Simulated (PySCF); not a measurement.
Members of one series of related molecules.

All values: B3LYP/def2-SVPD (PySCF) at PBE0-D3(BJ)/def2-SVP geometries, gas phase, one conformer each. Core orbitals are frozen in the response; Δα² is half the sum of the squared differences of the principal polarisabilities. The calculation is non-relativistic, for gallium, germanium and bromine too.

Question: Rank by dipole moment, highest first.
A. `[GaH3-][n+]1ccc(Br)cc1`
B. `CB(C)C1=CC=[N+]([GaH3-])C=C1`
C. `[O:1]=[CH:2][O:3][c:4]1[cH:5][cH:6][n+:7]([GaH3-:8])[cH:9][cH:10]1` with O1–C2–O3–C4 0°, C2–O3–C4–C5 0°
D. `N#Cc1cc[n+]([GaH3-])cc1`
E. `[GaH3-:1][n+:2]1[cH:3][cH:4][c:5]([CH:6]2[CH2:7][CH2:8]2)[cH:9][cH:10]1` with C4–C5–C6–C7 36°
F. `[CH2:1]=[CH:2][c:3]1[cH:4][cH:5][n+:6]([GaH3-:7])[cH:8][cH:9]1` with C1–C2–C3–C4 0°

Answer: E (8.19 D), F (7.49 D), B (6.98 D), C (6.79 D), A (5.51 D), D (2.25 D).

Question: Rank by HOMO energy, lowest first.
A. `O=COc1cc[n+]([GaH3-])cc1`
B. `N#Cc1cc[n+]([GaH3-])cc1`
C. `C=Cc1cc[n+]([GaH3-])cc1`
D. `[GaH3-][n+]1ccc([O][GeH3])cc1`
E. `ClB(Cl)C1=CC=[N+]([GaH3-])C=C1`

Answer: B (-7.35 eV), E (-7.16 eV), A (-7.03 eV), C (-6.90 eV), D (-6.74 eV).

Question: Rank by mean static polarisability, highest first.
A. `[GaH3-][n+]1ccc(Br)cc1`
B. `[GaH3-][n+]1ccc(cc1)C[SiH3]`
C. `CC(=O)C1=CC=[N+]([GaH3-])C=C1`
D. `C=Cc1cc[n+]([GaH3-])cc1`
E. `O=COc1cc[n+]([GaH3-])cc1`
F. `c1cc([O][GeH3])cc[n+]1[GaH3-]`

Answer: B (21.24 Å³), F (20.36 Å³), D (19.62 Å³), C (19.26 Å³), A (18.46 Å³), E (17.99 Å³).

All values together:

```csv
SMILES,formula,μ (D),HOMO (eV),LUMO (eV),α (Å³),Δα (Å³),electrons,α per electron (Å³),ΔSCF removal energy (eV)
N#Cc1cc[n+]([GaH3-])cc1,C6H7GaN2,2.25,-7.35,-3.36,17.70,12.02,88,0.201,9.59
C=Cc1cc[n+]([GaH3-])cc1,C7H10GaN,7.49,-6.90,-2.71,19.62,13.79,90,0.218,8.84
[GaH3-][n+]1ccc(Br)cc1,C5H7BrGaN,5.51,-7.09,-2.46,18.46,11.40,110,0.168,9.17
O=COc1cc[n+]([GaH3-])cc1,C6H8GaNO2,6.79,-7.03,-2.49,17.99,10.77,98,0.184,9.21
CC(=O)c1cc[n+]([GaH3-])cc1,C7H10GaNO,5.80,-7.12,-3.24,19.26,11.26,98,0.197,9.37
Clc1cc[n+]([GaH3-])cc1,C5H7ClGaN,5.37,-7.10,-2.44,17.19,10.04,92,0.187,9.26
[SiH3]Cc1cc[n+]([GaH3-])cc1,C6H12GaNSi,7.68,-6.87,-2.04,21.24,10.57,100,0.212,8.95
[GaH3-][n+]1ccc([O][GeH3])cc1,C5H10GaGeNO,8.98,-6.74,-1.61,20.36,11.18,118,0.173,8.75
ClB(Cl)c1cc[n+]([GaH3-])cc1,C5H7BCl2GaN,5.04,-7.16,-3.55,21.67,13.25,114,0.190,9.39
[GaH3-][n+]1ccc(C2CC2)cc1,C8H12GaN,8.19,-6.82,-1.95,20.33,11.19,98,0.207,8.83
CC(=S)c1cc[n+]([GaH3-])cc1,C7H10GaNS,5.80,-6.96,-3.83,23.10,16.08,106,0.218,8.97
CB(C)c1cc[n+]([GaH3-])cc1,C7H13BGaN,6.98,-6.96,-2.94,21.03,11.51,98,0.215,–
```

Conformers: `[CH2:1]=[CH:2][c:3]1[cH:4][cH:5][n+:6]([GaH3-:7])[cH:8][cH:9]1` with C1–C2–C3–C4 0°; `[O:1]=[CH:2][O:3][c:4]1[cH:5][cH:6][n+:7]([GaH3-:8])[cH:9][cH:10]1` with O1–C2–O3–C4 0°, C2–O3–C4–C5 0°; `[CH3:1][C:2](=[O:3])[c:4]1[cH:5][cH:6][n+:7]([GaH3-:8])[cH:9][cH:10]1` with C1–C2–C4–C5 -178°; `[SiH3:1][CH2:2][c:3]1[cH:4][cH:5][n+:6]([GaH3-:7])[cH:8][cH:9]1` with Si1–C2–C3–C4 90°; `[GaH3-:1][n+:2]1[cH:3][cH:4][c:5]([O:6][GeH3:7])[cH:8][cH:9]1` with C4–C5–O6–Ge7 -1°; `[GaH3-:1][n+:2]1[cH:3][cH:4][c:5]([CH:6]2[CH2:7][CH2:8]2)[cH:9][cH:10]1` with C4–C5–C6–C7 36°; `[CH3:1][C:2](=[S:3])[c:4]1[cH:5][cH:6][n+:7]([GaH3-:8])[cH:9][cH:10]1` with C1–C2–C4–C5 2°.

A dash marks a removal energy that wasn't run or isn't settled.

Q: By how much does the ΔSCF value exceed −ε(HOMO) over the species that have both?

A: By 1.94 to 2.24 eV, 2.11 eV on average, over 11 species.

Time and hardware: 12 timed runs behind this (TDDFT B3LYP/def2-SVPD; inputs of 15 to 23 atoms) took 3.9 to 16 min of wall time each (median 8.8 min), on one thread of various Arm Neoverse processors. The hosts were shared, so the times are rough.
